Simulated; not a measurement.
Geometry (Å), basis def2-TZVPD:
```xyz
4

F     -1.05857    -0.21561     0.02077
C      0.00212     0.41286    -0.01272
F      1.05629    -0.22733    -0.00713
H      0.00776     1.50929    -0.04648
```

Output of a run of the program:

```
WARN dft: RAYON_NUM_THREADS=1 ignored (pool sized by the plan → 1); use --threads N
Functional definition: BLYP
integrals: 0.03 GiB planned
619 factors; their error is unknown
mean field: 0.30 GiB planned
mean field evaluation 1: about -6470.4981 eV, gradient 8.1e1 eV
mean field evaluation 2: about -6447.5271 eV, gradient 1.5e2 eV
mean field evaluation 4: about -6478.5666 eV, gradient 4.3e0 eV
mean field evaluation 8: about -6478.6016 eV, gradient 1.0e-2 eV
mean field evaluation 16: about -6478.5878 eV, gradient 1.3e-5 eV
mean field -6478.58781454 eV, -238.0837108398 hartree, gradient 3.1e-5 eV, S^2 0.000000; 0 other end points of the search recorded, 0 dependent functions left out
the calculation of the forces begins
reference -6478.58805251 eV, -238.0837195851 hartree; 12, 12 occupied and 114, 114 virtual orbitals, 619 factors
Total energy: -6478.58805251 eV, -238.0837195851 hartree
Atom 0 at    -1.058571    -0.215606     0.020770 Å, force    -0.981006    -0.515068     0.028936 eV/Å
Atom 1 at     0.002122     0.412862    -0.012716 Å, force     0.004214     0.819802    -0.025249 eV/Å
Atom 2 at     1.056294    -0.227335    -0.007128 Å, force     0.975655    -0.525920     0.003125 eV/Å
Atom 3 at     0.007757     1.509289    -0.046484 Å, force     0.001137     0.221187    -0.006812 eV/Å
Dipole moment:     0.002581     0.502170    -0.015466 e Å
```

Task: Write an input that produces this run.

Result: This is not unique; one that fits is 
Input:
```yaml
crystal:
  periodic: [false, false, false]
  atoms:
    - {symbol: F, position_ang: [-1.05857075, -0.21560565, 0.02076994]}
    - {symbol: C, position_ang: [0.00212202, 0.41286249, -0.01271567]}
    - {symbol: F, position_ang: [1.05629413, -0.22733482, -0.00712790]}
    - {symbol: H, position_ang: [0.00775742, 1.50928936, -0.04648432]}
basis:
  gaussian:
    orbitals: def2-TZVPD
hamiltonian:
  xc: {name: BLYP}
total_charge: 1
output: {forces: true}
```
